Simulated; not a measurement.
A barrier at the coupled-cluster level

Start structure (Si$_{2}$NH$_{9}$O, singlet), relaxed at PBE0-D4/def2-TZVP:

Si1  (-0.746, -1.019, 0.257)
N2  (0.569, -0.755, 1.382)
H3  (-1.969, -0.519, 0.943)
H4  (-0.979, -2.464, -0.046)
Si5  (-0.348, 0.138, -1.745)
H6  (0.887, 1.142, 1.047)
O7  (1.052, 1.936, 0.508)
H8  (1.485, -1.054, 1.078)
H9  (0.420, -1.070, 2.331)
H10  (-1.041, -0.620, -2.828)
H11  (1.105, 0.158, -2.056)
H12  (-0.900, 1.514, -1.724)
H13  (0.466, 2.613, 0.853)
(Å)

The step: Si₂NH₇ ([NH2][SiH2][SiH3]) + H₂O → Si₂H₆O ([OH][SiH2][SiH3]) + NH₃; bonds formed: Si1–O7, N2–H6; bonds broken: Si1–N2, H6–O7. Computed with an electronic-structure code (basis: def2-TZVPP and def2-QZVPP); correlated methods freeze the cores. Extrapolation: Hartree–Fock as exp(−7.88 √X), correlation as X^−2.97. Energies below are by CCSD(T) at an estimated basis limit (MP2 extrapolated from triple and quadruple zeta, plus CCSD(T) − MP2 in triple zeta).

**Question.** What are the electronic barrier and the energy of the step, from the start structure to the end structure? (Judge from chemistry; the value comes from the calculation.)

**Answer.** Computed: Barrier 1.119 eV; step energy -0.352 eV (downhill); reverse barrier, their difference, 1.471 eV. Barrier and step energy count from the start structure, the reverse barrier from the end structure.

The saddle point: One imaginary mode of 967i cm⁻¹.
```csv
pair,start (Å),saddle (Å),end (Å)
Si1–O7,3.47,2.10,1.67
N2–H6,1.95,1.19,1.01
Si1–N2,1.75,1.88,2.95
H6–O7,0.97,1.30,3.62
```

Zero-point energy (harmonic, PBE0-D4): ZPE is 2.522 eV at the start and 2.460 eV at the saddle, so the barrier goes from 1.119 to 1.057 eV.

The T1 diagnostic stays at or below 0.013.

The step is the kind of ligand exchange by which a precursor binds to a hydroxyl group, or is hydrolysed, in atomic layer deposition of oxides.

Labels in which every atom is bracketed show which atoms are joined, not bond orders.

For scale, one of the runs: CCSD(T)/def2-TZVPP, 272 basis functions, launched by `dft run in.yaml --threads 8 --pin off --events-out ev --progress --plain --max-ram 19148MiB`. Time: 24 s of wall clock on 8 CPU threads of an Intel Xeon 6975P-C; the host was shared. Peak host memory: 7.6 GiB.
